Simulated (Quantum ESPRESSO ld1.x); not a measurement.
Species: Md30+. Configuration: [Xe] 4f14 5d3. All-electron calculation, Dirac Kohn-Sham, relativistic LDA (MacDonald-Vosko exchange, VWN5 correlation), spin-unpolarised, spherical densities, point nucleus; open shells fill j = l - 1/2 first. Program: ld1.x of Quantum ESPRESSO 7.5.

Spin-orbit splittings of the eigenvalues, e(l+1/2) - e(l-1/2), with zeta = 2 splitting/(2l+1) and mean radii in bohr:

shell,occ.,splitting (eV),zeta (eV),<r> j=l-1/2,<r> j=l+1/2
2p,6,6062,4041,0.03899,0.05047
3p,6,1436,957.6,0.1192,0.1397
3d,10,275.5,110.2,0.1196,0.1255
4p,6,398.0,265.3,0.2705,0.3086
4d,10,71.25,28.50,0.3008,0.3115
4f,14,20.38,5.824,0.2912,0.2961
5p,6,122.5,81.68,0.5414,0.6015
5d,3,21.48,8.592,0.6236,0.6394

The calculation behind this took 0.85 s of wall time on one thread of Intel Xeon at 2.6 GHz. The host was shared, so the time is rough.
